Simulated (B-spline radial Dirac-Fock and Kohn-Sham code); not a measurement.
Neutral nobelium: differential elastic cross section for electrons at 82.3 keV

Model: relativistic (Dirac) partial waves in the static field of the Dirac-Fock atom with Furness-McCarthy exchange, without polarisation or absorption potentials. Program: a radial B-spline solver.

The run's input, task.json:

```json
{"items": [{
  "Z": 102,
  "q": 0,
  "cfg": [[1, 0, 2], [2, 0, 2], [2, 1, 6], [3, 0, 2], [3, 1, 6], [3, 2, 10], [4, 0, 2], [4, 1, 6], [4, 2, 10], [4, 3, 14], [5, 0, 2], [5, 1, 6], [5, 2, 10], [5, 3, 14], [6, 0, 2], [6, 1, 6], [7, 0, 2]],
  "A": 259,
  "rrms": 5.8989,
  "do": "elastic",
  "energies": [[82300.0, 0]],
  "theta": [0, 10, 20, 30, 40, 50, 60, 70, 80, 90, 100, 110, 120, 130, 140, 150, 160, 170, 180]
}]}
```

Run with: `python xray2_run.py task.json out`

```csv
θ (°),dσ/dΩ (Å²/sr),Sherman function
0,255,0.000
10,0.134,0.000
20,0.0140,-0.003
30,0.00334,0.018
40,0.00120,0.074
50,0.000571,0.124
60,0.000335,0.109
70,0.000229,0.011
80,0.000174,-0.144
90,0.000142,-0.311
100,0.000122,-0.455
110,0.000109,-0.551
120,0.000101,-0.591
130,9.55e-05,-0.575
140,9.19e-05,-0.511
150,8.97e-05,-0.412
160,8.85e-05,-0.287
170,8.78e-05,-0.147
180,8.76e-05,0.000
```

The total elastic cross section is 0.327 Å², the first transport cross section 0.00301 Å² and the second, weighted with (3/2) sin²θ, 0.00599 Å². The mean deflection is ⟨1 − cos θ⟩ = 0.00919, and 0.20 % of the collisions scatter beyond 90°.

Values without a named source are computed, but for edge energies of neutral atoms, which are taken from tables.
